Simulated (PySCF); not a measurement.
Compound: C8H9O (doublet state).
Z-matrix (Å and degrees, GFN2-xTB geometry), rows numbered from 1:
```
C 
C   1  1.5085
O   2  1.2108  1  121.44
C   2  1.4906  1  117.10  3   180.00
C   4  1.3665  2  117.18  1   179.88
C   5  1.4842  4  123.28  2   179.99
C   6  1.4897  5  112.85  4     0.09
C   7  1.3566  6  121.99  5    -0.10
C   8  1.4026  7  122.09  6     0.06
H   1  1.0877  2  110.00  3   120.16
H   1  1.0877  2  109.99  3  -120.07
H   1  1.0872  2  109.32  3     0.04
H   5  1.0801  4  118.88  2     0.02
H   6  1.1024  5  109.62  4   123.12
H   6  1.1025  5  109.61  4  -122.94
H   7  1.0797  6  117.06  5   179.94
H   8  1.0813  7  119.55  6  -179.96
H   9  1.0762  4  121.19  2    -0.04
```

The hyperfine couplings belong to this conformer and change with its torsions.

Identity: `C1=C([CH]C=CC1)C(=O)C` [radical].

Level of theory: PySCF, UKS B3LYP, pcH-1 on C H O, non-relativistic, mean-field spin-orbit, GIAO. Isolated species at its GFN2-xTB geometry (one conformer only). Couplings are sensitive to structure, and on GFN2-xTB geometries they can be far from those on DFT ones. No stability test was run, so a lower SCF solution isn't excluded. ⟨S²⟩ is 0.791 where a pure state has 0.75.

Question: What is the g tensor, term by term?

Answer: 
```json
{"Δg (ppm)": "relativistic mass correction", "1": "-136", "2": "-136", "3": "-136"}
{"Δg (ppm)": "gauge correction", "1": "-2", "2": "27", "3": "24"}
{"Δg (ppm)": "orbital Zeeman/spin–orbit", "1": "-5", "2": "257", "3": "622"}
{"Δg (ppm)": "total", "1": "-143", "2": "148", "3": "511"}
```

So g = 2.00218, 2.00247, 2.00283 and g_iso = 2.00249; the tensor is rhombic: the two nearest values differ by 45 % of g3 − g1. Axes: g3 points within 9° of the C7–C8 bond.

Question: At 9.557 GHz, how far is the centre of the isotropic spectrum from where a free electron (g = 2.002319) resonates?

Answer: B = hν/(g μB) with μB/h = 13.99624 MHz/mT gives 341.02 mT for the free electron and 340.99 mT at g_iso, 0.03 mT lower.

Question: What effective moment and Curie constant follow for a powder?

Answer: With the mean of g² = 4.0100 and S(S+1) = 0.75: μ_eff = √(⟨g²⟩S(S+1)) = 1.734 μB and χT = 0.12505·⟨g²⟩·S(S+1) = 0.376 cm³ K/mol (cgs; spin-Hamiltonian part alone).

Question: What are the electron Larmor frequencies g μB B/h along the three axes at 340 mT?

Answer: 9.5278, 9.5292, 9.5309 GHz for g1, g2 and g3, a range of 3.1 MHz.

Question: In a frozen sample, at which fields do the three g values resonate at 9.5, 34, 94 and 263 GHz (hyperfine left aside), and which band first spreads them over more than twice a line width of 1.0 mT?

Answer: 
| band | GHz | B(g3) mT | B(g2) mT | B(g1) mT | spread mT |
| --- | --- | --- | --- | --- | --- |
| X | 9.5 | 338.90 | 338.96 | 339.01 | 0.11 |
| Q | 34.0 | 1212.90 | 1213.11 | 1213.29 | 0.40 |
| W | 94.0 | 3353.30 | 3353.91 | 3354.39 | 1.10 |
| J | 263.0 | 9382.10 | 9383.80 | 9385.17 | 3.06 |

The spread grows in proportion to the frequency. J band is the first where it exceeds 2.0 mT.

The Mulliken spin populations are largest on C9 (+0.57), C5 (+0.44), C7 (+0.44) and C8 (-0.21). Three atoms exceed +0.15. The angles at C9 add up to 360.0°, so it is planar.

The HOMO–LUMO gaps are 3.25 eV among the α and 4.59 eV among the β orbitals.

The PySCF run behind this (18 atoms in its input) needed 1.7 min on one thread of Arm Neoverse V2, with a peak memory of 1.1 GiB. The host was shared with other jobs.
